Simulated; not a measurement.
Values are calculated unless marked as measured or tabulated.
Question: The mean radii <r> (bohr) of the occupied orbitals of an atom or ion are listed with their occupations. Code: a radial shooting solver on a logarithmic mesh with Libxc functionals. Model: scalar-relativistic Kohn-Sham, PBE, spin-polarised, spherical densities, finite nucleus; Fermi nuclear charge, rms radius of each element as measured or else 0.836 A^(1/3) + 0.57 fm.

| orbital | occ. | <r> |
|---|---|---|
| 1s up | 1 | 0.01504 |
| 1s down | 1 | 0.01504 |
| 2s up | 1 | 0.06326 |
| 2s down | 1 | 0.06326 |
| 2p up | 3 | 0.05800 |
| 2p down | 3 | 0.05800 |
| 3s up | 1 | 0.1632 |
| 3s down | 1 | 0.1632 |
| 3p up | 3 | 0.1659 |
| 3p down | 3 | 0.1659 |
| 3d up | 5 | 0.1506 |
| 3d down | 5 | 0.1506 |
| 4s up | 1 | 0.3565 |
| 4s down | 1 | 0.3565 |
| 4p up | 3 | 0.3814 |
| 4p down | 3 | 0.3814 |
| 4d up | 5 | 0.3982 |
| 4d down | 5 | 0.3981 |
| 4f up | 7 | 0.4057 |
| 4f down | 7 | 0.4053 |
| 5s up | 1 | 0.7610 |
| 5s down | 1 | 0.7598 |
| 5p up | 3 | 0.8518 |
| 5p down | 3 | 0.8508 |
| 5d up | 5 | 1.001 |
| 5d down | 3 | 1.002 |

Name the element and its charge. Open shells, if any, are filled with parallel spins first.

Answer: Z = 86, radon, charge +10: Rn10+ in [Xe] 4f14 5d8. The 1s radius gives Z: for a bare nucleus <r> = (2 gamma + 1)/(2Z) with gamma = sqrt(1 - (Z/c)^2), 0.01487 bohr for Z = 86, and screening makes it slightly larger (0.01504 here). The occupations add up to 76, and the charge is Z minus that.

The calculation behind this took 0.25 s on one thread (processor not recorded).
